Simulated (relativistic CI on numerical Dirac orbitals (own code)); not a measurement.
# Cf⁸⁴⁺: sensitivity of the levels to the model

Base calculation: Dirac-Coulomb-Breit CI, KLI orbitals optimised for each configuration, model QED (radiative potential, 1s self-energy scaled to tabulated hydrogen-like ionisation energies), unscaled Slater integrals.

Configuration list (outside the closed core [Ne]): 3s²3p², 3s²3p3d, 3s3p³, 3s²3d², 3p⁴, 3s3p²3d, 3p²3d², 3s3p3d², 3p³3d, 3s²3d4s, 3s²3d4p, 3s²3p4s, 3s3p3d4s, 3s²3p4p, 3p³4s, 3s3p3d4p. Levels of other configurations are missing.

Variants: (1) P86 correlation estimate; (2) one mean potential for all configurations. Shifts of the energy above 3s²3p² ³P0, in eV, for the lowest level and the first level of each name with at least 55 % of one term (blank where a level changes its place among those of its configuration and J or its character, or is not in the variant):

```
       Level     Base   Δ(1)   Δ(2)
  3s²3p² ³P0     0.00   0.00   0.00
  3s²3p² ³P1  1431.24   0.00  +0.01
  3s²3p² ¹D2  1443.43   0.00  +0.01
3s²3p3d ³F°2  1744.70  +0.18  -0.48
  3s²3p² ³P2  2886.94   0.00  +0.03
  3s²3p² ¹S0  2916.13   0.00  +0.03
  3s3p³ ³D°3  3147.48  +0.10  +0.22
  3s3p³ ³P°0  3158.28  +0.12  +0.09
3s²3p3d ³P°0  3248.68  +0.16  -0.32
 3s3p²3d ⁵D0  3422.53  +0.27  -0.19
3s²3p3d ³F°4  3492.89  +0.18  -0.49
3s²3p3d ³D°3  3536.33  +0.18  -0.50
3s²3p3d ¹P°1  3552.91  +0.18  -0.49
 3s3p²3d ³G5  3751.46  +0.27  -0.23
```

At this charge energies of transitions that change n are usually good to better than 1 %, and those within a shell (Δn = 0) to a few per cent.

Ionisation energy from the two ground configurations alone: base 13447.2 eV. The NIST ASD value (theoretical) is 13450 eV.

LS names give the leading component of a level, which can be under half, so a name can repeat, a term be missing and a line seem to break the LS rules.

Time and hardware: 3 timed runs behind this took 0.6 to 0.77 s of wall time each, on one thread (processor not recorded).
